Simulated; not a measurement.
Reactions of `C=C(N)S`.

Computed with an electronic-structure code on PBE0-D4/def2-TZVP structures; ΔE is electronic, products minus reactants. CBS: MP2 limit from def2 TZ/QZ plus the TZ coupled-cluster correction, frozen cores. This one scheme is used for every species, atoms too. Functionals use def2-TZVPP. B3LYP here is the variant with VWN-RPA as its local correlation; programs differ in this. Open shells (•) are unrestricted, without spin–orbit coupling. Spin–orbit coupling would lower the free atoms: a little for C, S. One conformer a species, not always the lowest.

```tsv
reaction	CCSD(T)/CBS(def2) (kcal/mol)
`C=C(N)S` + H₂ → `C=CS` + NH₃	?
`C=C(N)S` + `CF` → `C=C(N)CF` + H₂S	-6.7
`C=C(N)S` + `OBS` → `C=C(N)SBO` + H₂S	?
`C=C(N)S` + H–F → `C=C(F)S` + NH₃	9.1
`C=C(N)S` → 2 C• + 5 H• + N• + S•	795.5
`C=C(N)S` → `C=NCS`	8.7
`C=C(N)S` → `CC(N)=S`	-17.8
```

**Question.** Fill in the missing values. (An estimate is asked.)

**Answer.** Computed: `C=C(N)S` + H₂ → `C=CS` + NH₃: -15.7 kcal/mol; `C=C(N)S` + `OBS` → `C=C(N)SBO` + H₂S: -5.3 kcal/mol.

Largest T1 diagnostic: 0.016, for `CC(N)=S`.

Wall times of runs on species here: PBE0-D4/def2-TZVP vibrational analysis (11 runs), 0.15 s to 2 min each. They ran on 2 to 4 threads of various AMD EPYC, Arm Neoverse and Intel Xeon processors (where recorded). Some shared hosts; development build.
